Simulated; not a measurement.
Species: Np V. Configuration: [Rn] 5f3. Calculated with a radial shooting solver on a logarithmic mesh with Libxc functionals: Dirac Kohn-Sham, PBE, spin-unpolarised, spherical densities, finite nucleus; open shells fill j = l - 1/2 first; Fermi nuclear charge, rms radius 5.7436 fm.

Unscreened Slater integrals over Kohn-Sham orbitals (cm^-1). Large and small components are both included. Empty in this configuration: 5f7/2.

F0(5f5/2,5f5/2): 157310
F2(5f5/2,5f5/2): 78748
F4(5f5/2,5f5/2): 51427
F0(5f5/2,6p3/2): 126580
F2(5f5/2,6p3/2): 56894
G2(5f5/2,6p3/2): 37006
G4(5f5/2,6p3/2): 27663
F0(5f5/2,6p1/2): 137510
G2(5f5/2,6p1/2): 48841
F0(5f5/2,6s1/2): 146020
G3(5f5/2,6s1/2): 47454
F0(5f5/2,5f7/2): 155710
F2(5f5/2,5f7/2): 77909
F4(5f5/2,5f7/2): 50858
G2(5f5/2,5f7/2): 77824
G4(5f5/2,5f7/2): 50812
G6(5f5/2,5f7/2): 37276
F0(6p3/2,6p3/2): 112630
F2(6p3/2,6p3/2): 62096
F0(6p3/2,6p1/2): 118830
G2(6p3/2,6p1/2): 61779
F0(6p3/2,6s1/2): 123180
G1(6p3/2,6s1/2): 73896
F0(6p3/2,5f7/2): 125850
F2(6p3/2,5f7/2): 57267
G2(6p3/2,5f7/2): 38187
G4(6p3/2,5f7/2): 28400
F0(6p1/2,6p1/2): 126790
F0(6p1/2,6s1/2): 132530
G1(6p1/2,6s1/2): 91469
F0(6p1/2,5f7/2): 136560
G4(6p1/2,5f7/2): 36153
F0(6s1/2,6s1/2): 139420
F0(6s1/2,5f7/2): 144860
G3(6s1/2,5f7/2): 48024
F0(5f7/2,5f7/2): 154150
F2(5f7/2,5f7/2): 77137
F4(5f7/2,5f7/2): 50344
F6(5f7/2,5f7/2): 36925

Cost: the calculation behind this needed 0.16 s on one thread (processor not recorded).
